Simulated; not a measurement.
Bond length: PBE against PBE0 for 7 species with C–Ga bonds (Å; each level at its own relaxed geometries; where no basis is named, def2-TZVP; DFT functionals carry a dispersion term only where D3 is named).

| species | quantity | PBE | PBE0 | PBE − PBE0 |
|---|---|---|---|---|
| C3H5Ga (SMILES [GaH2][CH]1C=C1), singlet | mean C–Ga bond | 1.971 | 1.959 | +0.012 |
| C3H10Ga2 (SMILES [CH3][GaH][C@@H](C)[GaH2]), singlet | mean C–Ga bond | 1.985 | 1.972 | +0.014 |
| C2H6GaN (SMILES C/N=[CH]\[GaH2]), singlet | mean C–Ga bond | 2.023 | 2.007 | +0.016 |
| Ga(CH3)(OH)2, singlet | mean C–Ga bond | 1.962 | 1.948 | +0.014 |
| GaH(CH3)2, singlet | mean C–Ga bond | 1.984 | 1.972 | +0.013 |
| C3H9Ga (SMILES C[CH](C)[GaH2]), singlet | mean C–Ga bond | 2.003 | 1.988 | +0.015 |
| CH6GaN, [CH3][GaH][NH2] (Cs), singlet | mean C–Ga bond | 1.975 | 1.963 | +0.012 |

Over these rows PBE lies above PBE0 in 7 and below it in 0. Mean signed difference +0.014 Å (median +0.014), mean absolute 0.014 Å. Range: +0.012 (C3H5Ga (SMILES [GaH2][CH]1C=C1), singlet) to +0.016 (C2H6GaN (SMILES C/N=[CH]\[GaH2]), singlet); nearest: C3H5Ga (SMILES [GaH2][CH]1C=C1), singlet; CH6GaN, [CH3][GaH][NH2] (Cs), singlet.

PBE0 is itself an approximate functional, so these are differences between two approximations. How the rows were picked: each rests on the lowest structure that PBE0 found for a species, here main-group singlets alone whose bonds of this kind lie within 0.06 Å of each other, and only if it has the bonds drawn (isomer and cluster sets apart). 14 such values of this class stand on points that pass the checks (modes over 15 cm⁻¹, clear bonding, no singlet with degenerate open orbitals and, where defined, T1 under 0.022 for singlets or 0.03 for open shells and <S²> within 0.1 of the pure value); species with a large T1 in CCSD(T) are not taken. For 14 of them PBE reaches like points (same bonds, angles within 12°, torsions within 30°, angle sums at three-coordinate atoms within 8°) that pass too. These 7, one a species, are a random draw from those not tabulated elsewhere. Differences are taken before rounding.

C3H5Ga (SMILES [GaH2][CH]1C=C1), singlet, C2H6GaN (SMILES C/N=[CH]\[GaH2]), singlet, C3H9Ga (SMILES C[CH](C)[GaH2]), singlet: The multiplicity was held at 1; other spin states were not compared, and one may lie lower.
